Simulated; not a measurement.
Reaction (atomization): `BC[SiH](N)Cl` → B• + C• + Cl• + 7 H• + N• + Si•

Gas-phase electronic energies from the program, PBE0-D4/def2-TZVP geometries. CBS: MP2 limit from def2 TZ/QZ plus the TZ coupled-cluster correction, frozen cores. This one scheme is used for every species, atoms too. Open shells (•) are unrestricted, without spin–orbit coupling. Spin–orbit coupling would lower the free atoms: a little for B, C, Cl, Si. One conformer a species, not always the lowest.

```tsv
species	SCS-MP2/def2-TZVPP energy (Eh)
`BC[SiH](N)Cl`	-870.47665
B•	-24.58183
C•	-37.76105
Cl•	-459.63520
H•	-0.49981
N•	-54.49155
Si•	-288.90966
```

**Question.** Work out ΔE.

**Answer.** ΔE = 7 × (-0.49981) + (-24.58183) + (-37.76105) + (-459.63520) + (-54.49155) + (-288.90966) − (-870.47665) = 1.59869 Eh = +43.50 eV. CCSD(T)/CBS gives +44.15 eV.

Largest T1 diagnostic among the species: 0.014.

From PBE to PBE0 (25 % exact exchange), in def2-TZVPP and without D4, ΔE moves by −0.39 eV: exact exchange takes away binding that semilocal exchange gives to molecules. The D4 term adds +0.47 eV with B3LYP and +0.25 eV with PBE0; it sums over pairs of atoms, weighted by their polarisabilities, and B3LYP, whose exchange is more repulsive, gets the larger term. In def2-TZVPP, CCSD(T) changes the Hartree–Fock value by +9.83 eV (the triples alone add +0.54 eV) and MP2 changes it by +10.40 eV; breaking electron pairs costs correlation energy, which Hartree–Fock lacks.

B3LYP here is the variant with VWN-RPA as its local correlation; programs differ in this.

For atomizations the MP2-based limit and the directly extrapolated one differ by several kJ/mol either way, and by 10 to 25 for some Ge, Se and Sn compounds, so smaller differences from it don't rank the levels.

Wall-clock times of runs on species here (12 atoms): PBE0-D4/def2-TZVPP single point, 3.2 s; PBE0-D4/def2-TZVP relaxation, 72 s; CCSD(T)/def2-TZVPP single point, 2.8 min. They ran on 4 threads of Arm Neoverse V2. The hosts were shared, so the times are rough. The program was a development build.
